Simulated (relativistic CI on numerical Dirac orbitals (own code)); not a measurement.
**Crystal-field levels of Cf²⁺, 5f10**

Calculated by Dirac-Coulomb-Breit CI, separate exchange-only KLI orbitals for each configuration, model QED (radiative potential, 1s self-energy scaled to tabulated hydrogen-like ionisation energies), one configuration in a parametric crystal field, unscaled Slater integrals (own radial code). With so little scaling, terms lie 10 to 35 % too far apart, which can change the order of excited levels.

Field parameters in Wybourne normalisation; cubic f-shell fields have B⁴₄ = √(5/14) B⁴₀ and B⁶₄ = −√(7/2) B⁶₀. The field is a parameter set, without covalency.

S and J are read from ⟨S²⟩ = S(S + 1) and ⟨J²⟩ = J(J + 1) of each level; they are not fictitious spins.

C2v, B20 = 50, B22 = 370, B40 = 450, B42 = -630, B44 = 800, B60 = 720, B62 = 410, B64 = 840, B66 = 650 cm⁻¹, the lowest 10 levels:

| E (cm⁻¹) | Degeneracy | S | J |
| --- | --- | --- | --- |
| 0.0 | 1 | 1.85 | 8.00 |
| 18.5 | 1 | 1.85 | 8.00 |
| 21.4 | 1 | 1.85 | 8.00 |
| 41.9 | 1 | 1.85 | 8.00 |
| 94.3 | 1 | 1.85 | 8.00 |
| 120 | 1 | 1.85 | 8.00 |
| 137 | 1 | 1.84 | 8.00 |
| 244 | 1 | 1.84 | 8.00 |
| 249 | 1 | 1.84 | 8.00 |
| 340 | 1 | 1.84 | 8.00 |

Oh, B40 = 1940, B60 = 1040 cm⁻¹, the lowest 16 levels:

```csv
E (cm⁻¹),Degeneracy,Irrep,S,J
0.0,2,E,1.85,7.99
32.2,3,T1,1.85,7.99
332,1,A1,1.84,8.00
456,3,T2,1.84,8.00
512,3,T1,1.84,8.00
650,2,E,1.84,8.00
827,3,T2,1.83,8.00
8984,3,T1,1.93,6.97
9002,3,T2,1.93,6.99
9149,2,E,1.93,6.98
9182,3,T2,1.93,6.99
9219,1,A2,1.93,7.00
9221,3,T1,1.93,6.99
12558,3,T2,1.58,5.31
12786,3,T1,1.57,5.28
12853,2,E,1.68,5.67
```

D4h, B20 = -1460, B40 = -320, B44 = 1830, B60 = 1170, B64 = -470 cm⁻¹, the lowest 16 levels:

```csv
E (cm⁻¹),Degeneracy,Irrep,S,J
0.0,1,A1,1.85,8.00
11.4,2,E,1.85,8.00
26.0,1,B1,1.85,8.00
91.6,1,A2,1.85,8.00
179,2,E,1.84,8.00
331,1,A1,1.84,8.00
336,1,A2,1.84,8.00
368,1,B2,1.84,8.00
378,1,B1,1.84,8.00
389,1,B2,1.84,8.00
401,2,E,1.84,8.00
422,1,A1,1.84,8.00
532,2,E,1.84,8.00
8792,1,B2,1.93,7.00
8802,2,E,1.93,7.00
8817,1,A2,1.93,7.00
```

D3d, B20 = 3090, B40 = -920, B43 = -1980, B60 = 890, B63 = 970, B66 = 770 cm⁻¹, the lowest 16 levels:

| E (cm⁻¹) | Degeneracy | Irrep | S | J |
| --- | --- | --- | --- | --- |
| 0.0 | 2 | E | 1.85 | 8.00 |
| 140 | 2 | E | 1.85 | 8.00 |
| 148 | 1 | A1 | 1.85 | 8.00 |
| 155 | 1 | A2 | 1.85 | 8.00 |
| 160 | 2 | E | 1.85 | 8.00 |
| 267 | 2 | E | 1.84 | 8.00 |
| 361 | 1 | A2 | 1.84 | 8.00 |
| 458 | 1 | A1 | 1.84 | 8.00 |
| 597 | 2 | E | 1.84 | 7.99 |
| 731 | 2 | E | 1.83 | 7.99 |
| 780 | 1 | A1 | 1.83 | 7.99 |
| 8756 | 2 | E | 1.93 | 6.99 |
| 8840 | 1 | A2 | 1.93 | 6.99 |
| 8846 | 1 | A1 | 1.93 | 6.99 |
| 8913 | 2 | E | 1.93 | 6.99 |
| 9003 | 2 | E | 1.93 | 6.99 |

Oh, B40 = -2260, B60 = 1050 cm⁻¹, the lowest 10 levels:

```json
{"E (cm⁻¹)": "0.0", "Degeneracy": "3", "Irrep": "T1", "S": "1.85", "J": "8.00"}
{"E (cm⁻¹)": "2.1", "Degeneracy": "2", "Irrep": "E", "S": "1.85", "J": "8.00"}
{"E (cm⁻¹)": "114", "Degeneracy": "3", "Irrep": "T2", "S": "1.85", "J": "8.00"}
{"E (cm⁻¹)": "531", "Degeneracy": "2", "Irrep": "E", "S": "1.84", "J": "7.99"}
{"E (cm⁻¹)": "539", "Degeneracy": "3", "Irrep": "T1", "S": "1.84", "J": "7.99"}
{"E (cm⁻¹)": "549", "Degeneracy": "1", "Irrep": "A1", "S": "1.84", "J": "7.99"}
{"E (cm⁻¹)": "694", "Degeneracy": "3", "Irrep": "T2", "S": "1.83", "J": "7.99"}
{"E (cm⁻¹)": "8911", "Degeneracy": "3", "Irrep": "T1", "S": "1.93", "J": "6.98"}
{"E (cm⁻¹)": "8977", "Degeneracy": "2", "Irrep": "E", "S": "1.93", "J": "6.99"}
{"E (cm⁻¹)": "8995", "Degeneracy": "3", "Irrep": "T2", "S": "1.93", "J": "7.00"}
```

The next free-ion level lies 8701 cm⁻¹ above the lowest; the field splits the ground level into components whose J stays near 8 as long as their spread is small against that gap.

Levels of this model without a field, named by their leading LS term: 5I_8 0, 5I_7 8701, 3G_5 12474, 5I_6 12626, 3D_2 15446, 5I_5 17346, 5I_4 17868, 3K_8 19274 cm⁻¹.
